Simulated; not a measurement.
Born–Oppenheimer molecular dynamics of Cl$_{3}$HSi (5 atoms, charge 0, multiplicity 1). It starts at the highest image of a converged band. Of that band: Neighbouring images differ by up to 1.6 eV, so the band resolves the path poorly. A vibrational analysis at the climbing image gives one clearly imaginary mode, 1165i cm⁻¹: a first-order saddle point.

Computed with an electronic-structure code, RKS BHLYP-D4/def2-SVP.

* ensemble: NVE (velocity Verlet)
* time step: 0.5 fs
* steps asked: 200
* starting velocities drawn for: 300 K
* seed: 2372

First frame:

```xyz
5
Properties=species:S:1:pos:R:3
Si -0.405 0.000 0.365
H 0.832 0.000 1.402
Cl 2.122 0.000 0.444
Cl -0.814 1.650 -0.780
Cl -0.814 -1.650 -0.780
```

Problem. How far do the bonds stretch over the last three quarters of this one trajectory? (Pairs bonded in most of those frames.)

Solution. 
```tsv
bond	mean (Å)	spread (Å)	shortest	longest
Si1–Cl4	2.106	0.043	2.04	2.16
Si1–Cl5	2.108	0.051	2.03	2.18
H2–Cl3	1.308	0.083	1.18	1.43
```

Mean temperature of the second half: 1834 K. The conserved energy stayed within 0.65 meV per atom of its start (net change -0.43 meV per atom), so the integration is sound. The kinetic energy rose, since the run started high on the potential surface and went downhill. It ends in pieces (Cl2Si + ClH), so much of that is their flight and rotation, not heat. A run of 0.1 ps of so small a system gives no equilibrium averages. The orbitals stay closed-shell, which can raise the energy where a bond breaks towards radicals; this wasn't checked here.

The run took 9.3 min on 1 thread of Intel(R) Xeon(R) Platinum 8488C (Sapphire Rapids) (shared host), peak memory 0.17 GiB.
